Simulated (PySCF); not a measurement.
Several molecules and their computed UV-vis stick spectra, shuffled. Level of theory: TDDFT CAM-B3LYP/def2-SVPD, vertical, gas phase, core orbitals frozen in the response (PySCF 2.14.0, density-fitted response routines). Geometries: PBE0-D3(BJ)/def2-SVP; one conformer of each isolated species. Triplets are in the Tamm–Dancoff approximation. Atoms past krypton carry core potentials; spin–orbit coupling is left out.

A. `[BH3-][PH3+]`
B. `COCOC`
C. `[Cl][Ti]([Cl])([Cl])[Br]`
D. `[O+]#[C-]->[Au][SiH3]`
E. `C=C/C=C/S(C)(=O)=O`

Lowest singlet levels (six at most, fewer where fewer were computed) with oscillator strengths:

1. 160 nm (f 0.008); 159 nm (f 0.019); 145 nm (f 0.016); 144 nm (f 0.026); 144 nm (f 0.038); 141 nm (f 0.057); T1 7.58 eV
2. 222 nm (f 0.773); 209 nm (f 0.067); 193 nm (f 0.043); 181 nm (f 0.000); 174 nm (f 0.002); 173 nm (f 0.001); T1 3.10 eV
3. 318 nm (f 0.000); 310 nm (f 0.007 summed over 2 states); 290 nm (f 0.036); 281 nm (f 0.016 summed over 2 states); 271 nm (f 0.010 summed over 2 states); 266 nm (f 0.000); T1 3.68 eV
4. 158 nm (f 0.015 summed over 2 states); 154 nm (f 0.007); 153 nm (f 0.000); 153 nm (f 0.002 summed over 2 states); 150 nm (f 0.104 summed over 2 states); 147 nm (f 0.069 summed over 2 states); T1 7.44 eV
5. 287 nm (f 0.066 summed over 2 states); 225 nm (f 0.000 summed over 2 states); 221 nm (f 0.006 summed over 2 states); 219 nm (f 0.029 summed over 2 states); 213 nm (f 0.000) [of 10 roots; the last level is left out, as the window may have cut its degenerate partner]; T1 3.85 eV

**Question.** Which spectrum belongs to which structure?

**Answer.** 1 = B, 2 = E, 3 = C, 4 = A, 5 = D.
- A: S1 at 7.85 eV, HOMO-1/HOMO→LUMO (≥96%); Löwdin shares by element: HOMO (one of a set within 0.03 eV) boron 42%, hydrogen 42% or more, phosphorus 9%; LUMO phosphorus 32%, hydrogen 28% or more, boron 21% (atoms not listed hold the other 20%); HOMO -9.97 and LUMO 0.76 eV; point group C3v, 1 of its 10 listed states under f = 0.0005.
- B: S1 at 7.73 eV, HOMO→LUMO (86%); Löwdin shares by element: HOMO oxygen 70%, carbon 12% or more (atoms not listed hold the other 18%); LUMO carbon 47%, oxygen 6% or more (atoms not listed hold the other 46%); HOMO -9.43 and LUMO 1.34 eV; point group C2.
- C: S1 at 3.90 eV, HOMO-1/HOMO→LUMO/LUMO+1 (≥82%); for S1 the Löwdin share of titanium is at most 4% in HOMO and 77% in LUMO (ligand-to-metal charge transfer by this measure); HOMO -10.51 and LUMO -2.94 eV; point group C3v, 2 of its 9 listed states under f = 0.0005.
- D: S1 at 4.32 eV, HOMO→LUMO/LUMO+1 (≥95%); for S1 the Löwdin share of gold is 38% in HOMO and 26% in LUMO; HOMO -8.59 and LUMO -1.32 eV; point group C3v, 3 of its 9 listed states under f = 0.0005.
- E: S1 at 5.59 eV, HOMO→LUMO (94%); Löwdin shares by element: HOMO carbon 82% or more (atoms not listed hold the other 18%); LUMO carbon 78% or more (atoms not listed hold the other 22%); HOMO -8.90 and LUMO -0.90 eV.
A and B have S1 within 0.13 eV of each other; their strongest listed levels stand at 8.28 eV (f 0.104) and 8.80 eV (f 0.057).

A slash joins orbitals within 0.01 eV of each other, whose weights are summed (≥ marks a lower bound).

Cost: 5 timed runs behind this (TDDFT CAM-B3LYP/def2-SVPD; inputs of 5 to 16 atoms) took 14 s to 4.5 min of wall time each (median 62 s), on one thread of AMD EPYC or Arm Neoverse V1 (where recorded). Some hosts were shared, so the times are rough.
